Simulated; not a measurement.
Reactions of `NC(=O)[SiH3]`.

Isolated molecules relaxed with PBE0-D4/def2-TZVP; ΔE leaves out vibrations. CCSD(T)/CBS adds triple-zeta CCSD(T) − MP2 to the extrapolated MP2 energy (def2 sets, frozen cores). This one scheme is used for every species. Double bonds are as drawn, so ΔE can hold a change between cis and trans. Functionals use def2-TZVPP. Each species was taken in one conformer, which may not be the lowest.

| reaction | ωB97M-V (eV) | PBE0-D4 (eV) | ωB97X-V (eV) | CCSD(T)/CBS(def2) (eV) |
| --- | --- | --- | --- | --- |
| `NC(=O)[SiH3]` + `C[SiH2]O` → `C[SiH2]O[SiH3]` + `NC=O` | -1.27 | -1.20 | -1.28 | -1.28 |
| `NC(=O)[SiH3]` + `B[SiH](O)[SiH3]` → `B[SiH]([SiH3])O[SiH3]` + `NC=O` | -1.25 | -1.18 | -1.26 | -1.26 |
| `NC(=O)[SiH3]` + `O[SiH](F)CCl` → `NC(=O)[SiH2]CCl` + `O[SiH2]F` | 0.09 | 0.09 | 0.08 | 0.07 |
| `NC(=O)[SiH3]` + `Cc1nccs1` → `C[SiH2]C(N)=O` + `c1cscn1` | -0.31 | -0.27 | -0.27 | -0.29 |
| `NC(=O)[SiH3]` + `BO` → `BO[SiH3]` + `NC=O` | -1.00 | -0.93 | -1.01 | -1.02 |
| `NC(=O)[SiH3]` + `[F][AlH][NH][SiH3]` → `NC(=O)[SiH2]F` + `[AlH2][NH][SiH3]` | 0.53 | 0.55 | 0.53 | 0.57 |
| `NC(=O)[SiH3]` + `FC[SiH2]S` → `FC[SiH2][SiH3]` + `NC(=O)S` | 0.73 | 0.58 | 0.66 | 0.71 |
| `NC(=O)[SiH3]` + `F[CH]([SiH3])[AlH][SH]` → `F[CH]([SiH3])[AlH][SiH3]` + `NC(=O)S` | 1.36 | 1.18 | 1.28 | 1.34 |
| `NC(=O)[SiH3]` + NH₃ → `NC(N)=O` + SiH₄ | -0.29 | -0.31 | -0.33 | -0.22 |
| `NC(=O)[SiH3]` + `C/C=C/CCl` → `[SiH3]/C=C\CCl` + `CC(N)=O` | -0.26 | -0.25 | -0.26 | -0.25 |

Largest T1 diagnostic: 0.016, for `NC(=O)[SiH3]`.

Wall-clock times of runs on species here (4 to 14 atoms): PBE0-D4/def2-TZVPP single point (28 runs), 0.3 to 6.5 s each on 2 to 4 threads, plus one NVIDIA H100 GPU for one of the runs; PBE0-D4/def2-TZVP vibrational analysis (23 runs), 7 s to 6.1 min each on 2 to 4 threads. They ran on various AMD EPYC, Arm Neoverse and Intel Xeon processors (where recorded). Some hosts and some GPUs were shared, so the times are rough. The program was a development build.
